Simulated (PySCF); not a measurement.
Several orderings of computed values.

All species are isolated and taken at one optimised geometry, non-relativistic unless stated. Electronic properties by PySCF.

The conformers computed, where there is a choice (atom-mapped SMILES and torsion angles):
- `[CH2:1]=[C:2]([CH3:3])[c:4]1[cH:5][cH:6][o:7][cH:8]1`: C1–C2–C4–C5 0°
- `[CH3:1][CH2:2][c:3]1[cH:4][o:5][c:6]([SiH3:7])[cH:8]1`: C1–C2–C3–C4 91°
- `[CH+:1]=[C:2][C@@H:3]([SiH3:4])[C@@H:5]([CH3:6])[CH:7]=[O:8]`: C2–C3–C5–C6 -52°, C3–C5–C7–O8 105°
- `[H]/[C:1]=[C:2](\[CH:3]([Cl:4])[Cl:5])[C:6]([F:7])([F:8])[F:9]`: C1–C2–C3–Cl4 27°, C1–C2–C6–F7 -15°
- `[CH3:1][NH:2][C:3]([S-:4])[C:5]#[C:6][C:7]#[N:8]`: C1–N2–C3–S4 -148°
- `[F:1][C@:2]1([Cl:3])[CH2:4][C:5]1[CH2:6][Cl:7]`: C4–C5–C6–Cl7 41°
- `[CH2:1]=[C:2]([C:3]([Cl:4])[Cl:5])[C:6]([F:7])([F:8])[F:9]`: C1–C2–C3–Cl4 0°, C1–C2–C6–F7 -120°
- `[CH3:1][SiH2:2][OH:3]`: H–O3–Si2–C1 52°

The conformers of `[SiH3]O[C@@]12C=CC[C@@H]1C2` and `CC#C[C@H]1CO[SiH2]C1` aren't listed.

(1) Rank by HOMO energy, highest first (CAM-B3LYP/def2-SVPD at GFN2-xTB geometries).
A. `CC#C[C@H]1CO[SiH2]C1`
B. `[SiH3]O[C@@]12C=CC[C@@H]1C2`
C. `CCC1=COC([SiH3])=C1`
D. `C(C)(c1cocc1)=C`

(2) Rank by lowest triplet excitation (Tamm–Dancoff), highest first (TDA CAM-B3LYP/def2-SVPD at GFN2-xTB geometries).
A. `CC#C[C@H]1CO[SiH2]C1`
B. `[SiH3]O[C@@]12C=CC[C@@H]1C2`
C. `CCc1coc([SiH3])c1`
D. `C=C(C)c1ccoc1`

(3) Rank by isotropic g value, highest first (unrestricted B3LYP/pcH-1, mean-field spin–orbit at GFN2-xTB geometries).
A. `[CH2+][C](C)C#CC(C)=O` [radical]
B. `[CH+]=[C][C@@H]([SiH3])[C@@H](C)C=O` [radical]
C. `[C]([S-])(C#CC#N)NC` [radical]
D. `C(=C)(C(F)(F)F)[C](Cl)Cl` [radical]
E. `F[C@]1(Cl)C[C]1CCl` [radical]
F. `[H]/[C]=C(\C(Cl)Cl)C(F)(F)F` [radical]

(4) By how much do the two ends of that ranking differ?

(5) Rank by static isotropic polarisability, highest first (CAM-B3LYP/def2-SVPD at GFN2-xTB geometries).
A. `CC#C[C@H]1CO[SiH2]C1`
B. `CCc1coc([SiH3])c1`
C. `[SiH3]O[C@@]12C=CC[C@@H]1C2`
D. `C=C(C)c1ccoc1`

(6) Rank by lowest singlet excitation, lowest first (TDDFT CAM-B3LYP/def2-SVPD at GFN2-xTB geometries).
A. `CC#C[C@H]1CO[SiH2]C1`
B. `CCC1=COC([SiH3])=C1`
C. `C=C(C)c1ccoc1`
D. `[SiH3]O[C@@]12C=CC[C@@H]1C2`

(7) Rank by smallest rotational constant, lowest first (GFN2-xTB).
A. `C1[SiH]O[SiH2]CC1` [radical]
B. `O=C=S`
C. `CCc1coc([SiH3])c1`
D. `C[SiH2]O`

(8) By how much do the two ends of that ranking differ?

Answers

(1) D (-7.64 eV), C (-7.77 eV), B (-8.03 eV), A (-8.56 eV).

(2) A (5.53 eV), B (4.12 eV), C (3.79 eV), D (3.47 eV).

(3) C (2.00658), D (2.00646), E (2.00590), B (2.00408), A (2.00275), F (2.00263).

(4) By 0.00395, between `CN[C]([S-])C#CC#N` [charge -1 and doublet state] and `[H]/[C]=C(\C(Cl)Cl)C(F)(F)F` [doublet state].

(5) B (99.7 au), A (96.4 au), C (91.4 au), D (84.2 au).

(6) C (5.67 eV), B (5.79 eV), D (6.02 eV), A (6.59 eV).

(7) C (0.771 GHz), A (1.495 GHz), D (5.401 GHz), B (6.221 GHz).

(8) By 5.450 GHz, between `O=C=S` and `CCc1coc([SiH3])c1`.

Run times: 13 timed runs behind this (inputs of 3 to 18 atoms) needed 1.7 s to 2.1 min of wall time each (median 70 s), on one thread of various Arm Neoverse and Intel Xeon processors (where recorded). Some hosts were shared, so the times are rough.
